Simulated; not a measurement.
Task: Coulomb parameter of the 6d shell of the dubnium ion Db2+ in the model configuration [Rn] 5f14 6d0.5 7s1 7p1.5, as a second difference U = [E(n + 0.25) + E(n - 0.25) - 2 E(n)] / (0.25)^2 with all orbitals relaxed. "Bare": the charge of the atom changes with n. "Screened": the 7p shell takes up the change at fixed total charge, which measures U(6d,6d) + U(7p,7p) - 2 U(6d,7p). All-electron calculation, Dirac Kohn-Sham, PBE, spin-unpolarised, spherical densities, finite nucleus; open shells are shared between the two j in proportion to 2j + 1; Fermi nuclear charge, rms radius 5.96 fm (estimated from 0.836 A^(1/3) + 0.57 fm). Program: a radial shooting solver on a logarithmic mesh with Libxc functionals. Estimate both.

Result: U(bare) = 9.759 eV, U(screened by 7p) = 1.176 eV, against the Slater integral F0(6d,6d) = 11.645 eV with frozen orbitals.

Timing: 5 timed runs behind this took 0.25 s of wall time each, on one thread (processor not recorded).
